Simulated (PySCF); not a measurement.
PySCF input (TPSSh/def2-TZVPD):

```python
from pyscf import gto, scf, dft

mol = gto.M(
    atom='''
    C    -2.24302844    0.33675043   -0.14786613
    C    -0.96105170   -0.26758352    0.33526853
    O     0.20433167    0.52666858   -0.30556129
    C     1.63581688    0.10058843   -0.14032817
    O     1.84975342   -0.94376257    0.30964879
    H    -2.34212440    0.27322980   -1.23087181
    H    -3.05674278   -0.24166963    0.29629957
    H    -2.36691324    1.36897478    0.18465174
    H    -0.79075608   -0.18731429    1.40525334
    H    -0.77701775   -1.27676885   -0.01761900
    H     2.27063122    0.90073014   -0.52782893
    H     0.03982181    1.48103801   -0.42503009
    ''',
    basis='def2-tzvpd',
    charge=1,
    spin=0,
    verbose=4,
)

mf = dft.RKS(mol, xc='tpssh').density_fit(auxbasis='def2-universal-jkfit')
mf.grids.level = 3
mf.conv_tol = 1e-9
mf.max_cycle = 100
mf.max_memory = 1500
mf.kernel()
if not mf.converged:
    mf = mf.newton()
    mf.kernel(mf.make_rdm1())
mf.analyze()
```

Output:

```
PySCF version 2.14.0

[INPUT] verbose = 4
[INPUT] num. atoms = 12
[INPUT] num. electrons = 40
[INPUT] charge = 1
[INPUT] spin (= nelec alpha-beta = 2S) = 0
[INPUT] symmetry False subgroup None
[INPUT] Mole.unit = angstrom
[INPUT] Symbol           X                Y                Z      unit          X                Y                Z       unit  Magmom
[INPUT]  1 C     -2.243028440000   0.336750430000  -0.147866130000 AA   -4.238709441210   0.636366085030  -0.279426488799 Bohr   0.0
[INPUT]  2 C     -0.961051700000  -0.267583520000   0.335268530000 AA   -1.816124504548  -0.505659568247   0.633565699886 Bohr   0.0
[INPUT]  3 O      0.204331670000   0.526668580000  -0.305561290000 AA    0.386130894875   0.995259374614  -0.577427152369 Bohr   0.0
[INPUT]  4 C      1.635816880000   0.100588430000  -0.140328170000 AA    3.091245893141   0.190084584000  -0.265181808861 Bohr   0.0
[INPUT]  5 O      1.849753420000  -0.943762570000   0.309648790000 AA    3.495527361778  -1.783452783916   0.585151407903 Bohr   0.0
[INPUT]  6 H     -2.342124400000   0.273229800000  -1.230871810000 AA   -4.425973665661   0.516329491070  -2.326010615348 Bohr   0.0
[INPUT]  7 H     -3.056742780000  -0.241669630000   0.296299570000 AA   -5.776406687442  -0.456689413325   0.559925038126 Bohr   0.0
[INPUT]  8 H     -2.366913240000   1.368974780000   0.184651740000 AA   -4.472817784207   2.586987405637   0.348941217024 Bohr   0.0
[INPUT]  9 H     -0.790756080000  -0.187314290000   1.405253340000 AA   -1.494312422535  -0.353972707317   2.655543948230 Bohr   0.0
[INPUT] 10 H     -0.777017750000  -1.276768850000  -0.017619000000 AA   -1.468350741426  -2.412743450876  -0.033295084589 Bohr   0.0
[INPUT] 11 H      2.270631220000   0.900730140000  -0.527828930000 AA    4.290871135687   1.702133276741  -0.997452118322 Bohr   0.0
[INPUT] 12 H      0.039821810000   1.481038010000  -0.425030090000 AA    0.075252314684   2.798756218971  -0.803190464799 Bohr   0.0

nuclear repulsion = 182.827113539081
number of shells = 102
number of NR pGTOs = 343
number of NR cGTOs = 254
basis = def2-tzvpd
ecp = {}

******** <class 'pyscf.df.df_jk.DFRKS'> ********
method = DFRKS
initial guess = minao
damping factor = 0
level_shift factor = 0
DIIS = <class 'pyscf.scf.diis.CDIIS'>
diis_start_cycle = 1
diis_space = 8
diis_damp = 0
SCF conv_tol = 1e-09
SCF conv_tol_grad = None
SCF max_cycles = 100
direct_scf = False
XC library pyscf.dft.libxc version 7.1.2
    S. Lehtola, C. Steigemann, M. J. T. Oliveira, and M. A. L. Marques,  SoftwareX 7, 1–5 (2018)
XC functionals = tpssh
    V. N. Staroverov, G. E. Scuseria, J. Tao, and J. P. Perdew,  J. Chem. Phys. 119, 12129 (2003)
radial grids:
    Treutler-Ahlrichs [JCP 102, 346 (1995); DOI:10.1063/1.469408] (M4) radial grids

becke partition: Becke, JCP 88, 2547 (1988); DOI:10.1063/1.454033
pruning grids: <function nwchem_prune>
grids dens level: 3
symmetrized grids: False
atomic radii adjust function: <function treutler_atomic_radii_adjust>
small_rho_cutoff = 0
Set gradient conv threshold to 3.16228e-05
Initial guess from minao.
tot grids = 139176
******** <class 'pyscf.df.df.DF'> ********
[...]
cycle= 10 E= -268.787679734502  delta_E= -8.67e-10  |g|= 1.57e-05  |ddm|= 7.33e-05
  HOMO = -0.524130104164137  LUMO = -0.263400376716927  gap/eV = 7.09482
Extra cycle  E= -268.787679734481  delta_E= 2.17e-11  |g|= 1.97e-05  |ddm|= 3.63e-05
converged SCF energy = -268.787679734481
**** SCF Summaries ****
Total Energy =                        -268.787679734480548
Nuclear Repulsion Energy =             182.827113539081381
One-electron Energy =                 -718.055042985312298
Two-electron Energy =                  266.440249711750369
Two-electron Coulomb Energy =          302.242848531383174
DFT Exchange-Correlation Energy =      -35.802598819632784
HOMO-LUMO gap [eV] =                     7.094817260455412
**** MO energy ****
MO #1   energy= -19.3937466161639  occ= 2
MO #2   energy= -19.3085006370755  occ= 2
MO #3   energy= -10.4862657061396  occ= 2
MO #4   energy= -10.3964820941149  occ= 2
MO #5   energy= -10.3002210736412  occ= 2
MO #6   energy= -1.34074483598193  occ= 2
MO #7   energy= -1.28138599072424  occ= 2
MO #8   energy= -0.972335973524558 occ= 2
MO #9   energy= -0.871359209093821 occ= 2
MO #10  energy= -0.852050711550604 occ= 2
MO #11  energy= -0.77086066989407  occ= 2
MO #12  energy= -0.714497593574531 occ= 2
MO #13  energy= -0.694128981705223 occ= 2
MO #14  energy= -0.666966188766725 occ= 2
MO #15  energy= -0.638570859450606 occ= 2
MO #16  energy= -0.589273735207175 occ= 2
MO #17  energy= -0.579109845161138 occ= 2
MO #18  energy= -0.569174620568193 occ= 2
MO #19  energy= -0.541008604696369 occ= 2
MO #20  energy= -0.524130104164137 occ= 2
MO #21  energy= -0.263400376716927 occ= 0
MO #22  energy= -0.207197642612364 occ= 0
MO #23  energy= -0.165762021162404 occ= 0
MO #24  energy= -0.146342355977783 occ= 0
MO #25  energy= -0.123025945863923 occ= 0
MO #26  energy= -0.111692811551571 occ= 0
MO #27  energy= -0.101717520760517 occ= 0
MO #28  energy= -0.082097683149664 occ= 0
MO #29  energy= -0.0792840320021161 occ= 0
MO #30  energy= -0.0703470893993453 occ= 0
MO #31  energy= -0.0654191807956175 occ= 0
MO #32  energy= -0.0511441367741403 occ= 0
MO #33  energy= -0.0418529887022573 occ= 0
MO #34  energy= -0.0262721131264492 occ= 0
MO #35  energy= -0.0228765255955873 occ= 0
MO #36  energy= -0.00851843713639738 occ= 0
MO #37  energy= -0.00340396351436849 occ= 0
MO #38  energy= 0.000844754377611723 occ= 0
MO #39  energy= 0.0154607108534865 occ= 0
MO #40  energy= 0.0205261895565632 occ= 0
MO #41  energy= 0.0240359833005848 occ= 0
MO #42  energy= 0.0401269338128948 occ= 0
MO #43  energy= 0.0478953256660585 occ= 0
MO #44  energy= 0.063893681518908  occ= 0
MO #45  energy= 0.0661770560332297 occ= 0
MO #46  energy= 0.077089445018919  occ= 0
MO #47  energy= 0.0828468365963844 occ= 0
MO #48  energy= 0.0859099910253784 occ= 0
MO #49  energy= 0.0968532341529224 occ= 0
MO #50  energy= 0.106453749068676  occ= 0
MO #51  energy= 0.122990694654261  occ= 0
MO #52  energy= 0.129723770184405  occ= 0
MO #53  energy= 0.133209419976662  occ= 0
MO #54  energy= 0.138800151365679  occ= 0
MO #55  energy= 0.149806418300503  occ= 0
MO #56  energy= 0.153484597313676  occ= 0
MO #57  energy= 0.153866408823462  occ= 0
MO #58  energy= 0.164057529502794  occ= 0
MO #59  energy= 0.169405710357993  occ= 0
MO #60  energy= 0.171350711684277  occ= 0
MO #61  energy= 0.18012167901591   occ= 0
MO #62  energy= 0.189909688490024  occ= 0
MO #63  energy= 0.192231540930216  occ= 0
MO #64  energy= 0.202513255887847  occ= 0
MO #65  energy= 0.210103046250493  occ= 0
MO #66  energy= 0.217020313124969  occ= 0
MO #67  energy= 0.221479949174385  occ= 0
MO #68  energy= 0.244788034007525  occ= 0
MO #69  energy= 0.2493886071148    occ= 0
MO #70  energy= 0.256101859434361  occ= 0
MO #71  energy= 0.2610405824329    occ= 0
MO #72  energy= 0.270970054616718  occ= 0
MO #73  energy= 0.281676682666887  occ= 0
MO #74  energy= 0.290200922266971  occ= 0
MO #75  energy= 0.290850426387269  occ= 0
MO #76  energy= 0.299910948691217  occ= 0
MO #77  energy= 0.311748728353745  occ= 0
MO #78  energy= 0.32311660561486   occ= 0
MO #79  energy= 0.328257386025344  occ= 0
MO #80  energy= 0.333512833640261  occ= 0
MO #81  energy= 0.347474241837281  occ= 0
MO #82  energy= 0.357800192982549  occ= 0
MO #83  energy= 0.375966242988327  occ= 0
MO #84  energy= 0.381296856662918  occ= 0
MO #85  energy= 0.402287942892256  occ= 0
MO #86  energy= 0.412563230900204  occ= 0
MO #87  energy= 0.415982817490812  occ= 0
MO #88  energy= 0.437301079903167  occ= 0
MO #89  energy= 0.447839841926939  occ= 0
MO #90  energy= 0.451593997610783  occ= 0
MO #91  energy= 0.470869408030997  occ= 0
MO #92  energy= 0.480855276087421  occ= 0
MO #93  energy= 0.491188537374569  occ= 0
MO #94  energy= 0.496938086875402  occ= 0
MO #95  energy= 0.512547600214097  occ= 0
MO #96  energy= 0.528956994017608  occ= 0
MO #97  energy= 0.53435385985739   occ= 0
MO #98  energy= 0.537644156517685  occ= 0
MO #99  energy= 0.54711318561534   occ= 0
MO #100 energy= 0.56027394550594   occ= 0
MO #101 energy= 0.565396235050787  occ= 0
MO #102 energy= 0.579487119139391  occ= 0
MO #103 energy= 0.583794727206486  occ= 0
MO #104 energy= 0.599157404383865  occ= 0
MO #105 energy= 0.619708920780393  occ= 0
MO #106 energy= 0.640370418817206  occ= 0
MO #107 energy= 0.663714749620387  occ= 0
[...]
```

It need not be the lowest isomer of its formula.
